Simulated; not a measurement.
Question: Isoelectronic series with 17 electrons, each ion in its NIST ground configuration. Method: scalar-relativistic Kohn-Sham, r2SCAN, spin-polarised, spherical densities, finite nucleus; open shells are filled with parallel spins first (spin-orbit coupling, left out, can overturn this in heavy ions); meta-GGA in the generalised Kohn-Sham scheme; Fermi nuclear charge, rms radius of each element as measured or else 0.836 A^(1/3) + 0.57 fm; computed with a radial shooting solver on a logarithmic mesh with Libxc functionals. Total energies (hartree) and orbital eigenvalues (eV):

ion,configuration,E (hartree),3p down,3p up
Cl,[Ne] 3s2 3p5,-461.59562,-8.2878,-9.4512
As16+,[Ne] 3s2 3p5,-2130.18216,-611.8671,-616.3662
Nb24+,[Ne] 3s2 3p5,-3450.55341,-1213.877,-1220.003
In32+,[Ne] 3s2 3p5,-5111.22596,-2018.582,-2026.344
La40+,[Ne] 3s2 3p5,-7129.7754,-3030.793,-3040.208
Tb48+,[Ne] 3s2 3p5,-9529.1542,-4256.720,-4267.808
Ta56+,[Ne] 3s2 3p5,-12339.1594,-5703.973,-5716.761
Tl64+,[Ne] 3s2 3p5,-15599.0745,-7381.657,-7396.177
Ac72+,[Ne] 3s2 3p5,-19360.7369,-9300.523,-9316.816
Bk80+,[Ne] 3s2 3p5,-23695.1319,-11473.14,-11491.26
Db88+,[Ne] 3s2 3p5,-28701.1676,-13914.15,-13934.14

Estimate the row of Mn8+ ([Ne] 3s2 3p5).

Answer: E (hartree) -1136.92461; 3p down -209.4308; 3p up -212.3009.

Timing: 12 timed runs behind this took 0.14 to 0.17 s of wall time each (median 0.16 s), on one thread (processor not recorded).
